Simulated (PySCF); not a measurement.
# How methods differ on the ionisation energy of Ac

Ac [Rn] 6d1 7s2 (2D) → Ac⁺ [Rn] 7s2 (1S), as a difference of total energies. All numbers are calculated (PySCF 2.14, the spin-free X2C one-electron Hamiltonian (Gaussian nucleus), in cc-pVDZ-X2C (9s8p6d4f1g, 100 functions)). The calculations carry no spin-orbit coupling.

| method | ionisation energy (eV) | error (eV) |
| --- | --- | --- |
| UHF | 4.484 | -0.730 |
| B3LYP | 5.271 | +0.057 |
| CAM-B3LYP | 5.093 | -0.121 |
| B97-3 | 5.187 | -0.027 |

Reference: 5.214 eV (measured; NIST levels, between the centres of gravity of the two terms).
